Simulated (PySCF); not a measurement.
## Ions at one geometry of [Ce(Cp)Cl2]+

PySCF 2.14.0, RKS PBE0, Ce def2-SVP with ECP28, C def2-SVP, H def2-SVP, Cl def2-SVP; non-relativistic Hamiltonian with scalar-relativistic core potentials where named; density fitting; no spin-orbit coupling; singlets restricted, open shells unrestricted. The geometry is relaxed for charge +1, singlet, vacuum:

```xyz
13

Ce   -0.0044   -0.0218   -0.2508
C     1.1656    0.3097    2.1211
C     0.0632    1.1998    2.1035
C    -1.1260    0.4296    2.1237
C    -0.7577   -0.9390    2.1294
C     0.6562   -1.0129    2.1261
H     2.2207    0.5907    2.1253
H     0.1206    2.2913    2.1106
H    -2.1463    0.8190    2.1303
H    -1.4475   -1.7864    2.1459
H     1.2536   -1.9279    2.1418
Cl    2.0420    0.0232   -1.5728
Cl   -2.0400    0.0246   -1.5895
```

Energies count from the relaxed state; an electron taken off or put on is at rest in vacuum. Charges and spins are Mulliken's.

| state | energy (eV) | spin squared | charge on Ce1 (e) | spin on Ce1 (e) | dipole about the centre of mass (D) |
| --- | --- | --- | --- | --- | --- |
| charge +1, singlet, vacuum | 0.00 | 0.00 | 1.04 | 0.00 | 4.02 |
| charge +2, doublet, vacuum | 13.98 | 0.77 | 1.08 | 0.14 | 7.97 |

Problem. What does the state charge 0, doublet, vacuum give?

Solution. energy (eV) -7.94, spin squared 0.75, charge on Ce1 (e) 0.92, spin on Ce1 (e) 1.01, dipole about the centre of mass (D) 2.65.

With an electron taken off (doublet) the charges change, summed by element, by Ce +0.04 e, C +0.30 e, H +0.32 e, Cl +0.34 e. The vertical ionisation energy is 13.98 eV, against −ε(HOMO) = 12.30 eV of the relaxed state. The level lies 1.7 eV too high, as is usual for semilocal functionals and global hybrids, which keep a self-interaction error.

With an electron put on (doublet) the charges change, summed by element, by Ce -0.12 e, C -0.18 e, H -0.29 e, Cl -0.41 e. The vertical electron affinity is 7.94 eV, against −ε(LUMO) = 8.94 eV of the relaxed state.

Open shells may have lower solutions than those found.

No frequency check is given that shows the relaxed geometry to be a minimum. No other spin state of this charge was computed.

Run times: 4 timed runs behind this (inputs of 13 atoms) took 39 s to 7.3 min of wall time each, on 4 threads of Intel Xeon at 2.5 GHz (Skylake/Cascade Lake). The hosts were shared with other jobs.
